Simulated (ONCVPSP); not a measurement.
## erbium: variants of one ONCV potential

Base potential:

ONCVPSP 4.0.1 input, shortened (lines: element, Z, core and valence counts, functional; n l f; lmax; l rc ep ncon nbas qcut; lloc lpopt rc5 dvloc0; l nproj debl; icmod fcfact rcfact), PBE, fully relativistic:

```
  Er 68.00    9    4        4      upf
    1    0    2.00
    2    0    2.00
    2    1    6.00
    3    0    2.00
    3    1    6.00
    3    2   10.00
    4    0    2.00
    4    1    6.00
    4    2   10.00
    4    3   12.00
    5    0    2.00
    5    1    6.00
    6    0    2.00
    3
    0    2.05    0.00    4    8    5.00
    1    1.55    0.00    3    7    6.40
    2    1.70    0.26    3    7    5.90
    3    0.85    0.00    5   10   20.20
    4    2    0.65    6.00
    0    2    1.50
    1    2    0.60
    2    1    2.90
    3    2    2.10
    1    0.30    0.00
```

Open shells are filled in proportion to 2j + 1.

In the p channel the program set the typed energies aside and used -0.913, 0.250 Ha (j = l + 1/2; the other j can differ). In the d channel the program set the typed energies aside and used 0.050 Ha (j = l + 1/2; the other j can differ).

Cutoffs, loose and tight: the cutoffs (Ha) at which the residual kinetic energy of the hardest occupied pseudo-wave falls to 1 and 0.1 mHa per electron. They do not see the model core or the augmentation charge, which bear on the density cutoff. Test errors are all-electron minus pseudo excitation energies from the reference, over the configurations 4f12 5s2 5p6 6s1; 4f12 5s2 5p6 6s0; 4f11 5s2 5p6 6s0; 4f12 5s1 5p6 6s2. A dash means not determined; rows that change the core or the reference have their own tests.

A true bound ghost makes a file unfit for plane-wave use even where its test errors are small: the radial tests pick states by their node count and pass the ghost by.

| change | outcome | cutoff, loose | cutoff, tight | bound ghosts | GHOST(+) flags above zero | largest test error (meV) |
| --- | --- | --- | --- | --- | --- | --- |
| base | generated, projector energies reset by the program | 183 Ha | 1062 Ha | s | p3/2, p1/2 | tests left out (the all-electron energies of this program are off by 10 to 40 meV for near-neutral 4f atoms) |
| core correction Teter function, fcfact 4.5, rcfact 1.1 | generated, projector energies reset by the program | 183 Ha | 1062 Ha | s | p3/2, p1/2 | tests left out (the all-electron energies of this program are off by 10 to 40 meV for near-neutral 4f atoms) |
| f: rc 1.16 | failed: ERROR pspot: first pseudo wave function has node, program will stop | – | – | – | – | – |
| f: debl 2.95 | generated, projector energies reset by the program | 183 Ha | 1062 Ha | s | p3/2, p1/2 | tests left out (the all-electron energies of this program are off by 10 to 40 meV for near-neutral 4f atoms) |
| s: qcut 7.5; p: qcut 9.6; d: qcut 8.8; f: qcut 30.2 | failed: ERROR pspot: first pseudo wave function has node, program will stop | – | – | – | – | – |
| d: nbas 6 | generated, projector energies reset by the program | 183 Ha | 1062 Ha | s | p3/2, p1/2 | tests left out (the all-electron energies of this program are off by 10 to 40 meV for near-neutral 4f atoms) |
| local potential polynomial inside 0.65 bohr (lpopt 2, dvloc0 -0.5 Ha) | generated, projector energies reset by the program | 183 Ha | 1062 Ha | s | p3/2, p1/2, d3/2 | tests left out (the all-electron energies of this program are off by 10 to 40 meV for near-neutral 4f atoms) |
| core correction polynomial model core, fcfact 0.54 | generated, projector energies reset by the program | 183 Ha | 1062 Ha | s | p3/2, p1/2 | tests left out (the all-electron energies of this program are off by 10 to 40 meV for near-neutral 4f atoms) |

Time and hardware: 8 timed runs behind this (2 unconverged or failed) lasted 2.5 to 9.9 s of wall time each (median 8.8 s), on one thread (processor not recorded).
